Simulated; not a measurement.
Results of a calculation; reference values are marked as such.
Al I, configuration [He] 2s2 2p5.75 3s2 3p1 4s0.25 (fractional occupations, a model configuration).

Code: a radial shooting solver on a logarithmic mesh with Libxc functionals. Model: Dirac Kohn-Sham, LDA (Slater exchange, Perdew-Wang correlation), spin-unpolarised, spherical densities, finite nucleus; open shells fill j = l - 1/2 first; Fermi nuclear charge, rms radius 3.061 fm.

Energy parts (eV):
part                      energy
total                  -6560.892
kinetic                 6568.434
electron-nucleus      -15666.909
Hartree                 3007.416
exchange-correlation    -469.833

Orbitals (lengths in bohr, moments of r in powers of bohr; r(90%) holds 90 % of the orbital's charge):
orbital,occ.,eigenvalue (eV),r(90%),<r^2>
1s1/2,2,-1511.626,0.216,0.01959
2s1/2,2,-112.8503,0.988,0.4674
2p1/2,2,-75.5230,1.01,0.4499
2p3/2,3.75,-75.0719,1.01,0.4530
3s1/2,2,-9.3265,3.70,6.836
3p1/2,1,-3.8751,5.02,12.01
3p3/2,0,-3.8542,5.03,12.07
4s1/2,0.25,-0.8897,13.3,89.46

The highest occupied level is 4s1/2 at -0.890 eV. The configuration is held as typed, so some empty levels lie below it. Summed over all electrons, <r^2> = 51.62 bohr^2, which gives a Langevin (diamagnetic) susceptibility term of -40.9 x 10^-6 cm^3/mol. The electron density at the nucleus is 1490 e/bohr^3.

The run behind this took 0.07 s (wall time) on one thread (processor not recorded).
